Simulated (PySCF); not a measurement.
CrO3 (SMILES [O]=[Cr](=[O])=[O]), singlet, at a GFN2-xTB geometry (such geometries of metal compounds can be far from the true shape). Base run: BLYP/3-21G in PySCF.

PySCF was given this input:
```python
from pyscf import gto, scf, dft

mol = gto.M(
    atom='''
Cr   -0.000000   -0.000000   -0.000000
O    -1.070771   -1.118354   -0.130168
O    -0.057295    1.242586   -0.931078
O     1.128066   -0.124232    1.061247
''',
    basis='3-21g',
    charge=0,
    spin=0,
    verbose=5,
)

mf = dft.RKS(mol)
mf.xc = 'blyp'
mf.kernel()
```

The base run was repeated with changes; each row names its change, and settings that it needs were set with it.

| change | ΔE vs base (eV) | <S^2> | SCF cycles | outcome |
|---|---|---|---|---|
| base | 0.00 | 0.000 | 11 | converged |
| charge = 1; multiplicity = 2; reference = restricted open-shell | 11.05 | 0.750 | 15 | converged |
| charge = 2; multiplicity = 1 | - | - | 32 | not converged |
| charge = 1; multiplicity = 4 | 13.07 | 3.763 | 15 | converged |
| charge = -1; multiplicity = 2 | -1.85 | 0.756 | 15 | converged |
| charge = 0; multiplicity = 3; reference = restricted open-shell | 1.54 | 2.000 | 32 | converged |
| reference = unrestricted | 0.00 | 0.000 | 12 | converged |
| charge = 1; multiplicity = 4; reference = restricted open-shell | - | - | 50 | not converged |
| charge = 0; multiplicity = 5 | 5.35 | 6.009 | 35 | converged |
| charge = -1; multiplicity = 2; reference = restricted open-shell | - | - | 50 | not converged |
| charge = 0; multiplicity = 5; reference = restricted open-shell | - | - | 50 | not converged |
| charge = 0; multiplicity = 3 | 1.51 | 2.005 | 12 | converged |
| charge = 1; multiplicity = 2 | 11.01 | 0.766 | 14 | converged |

Open shells are given as the SCF converged; they aren't shown to be the lowest states, and a large step between rows can be another state.

All states are at the same geometry, so the differences are vertical. Another spin state of an ion may lie lower. Anions depend strongly on diffuse functions, and one that lies above the neutral species isn't bound at this level. A row whose <S^2> is well above S(S+1) is a mixture of spin states.
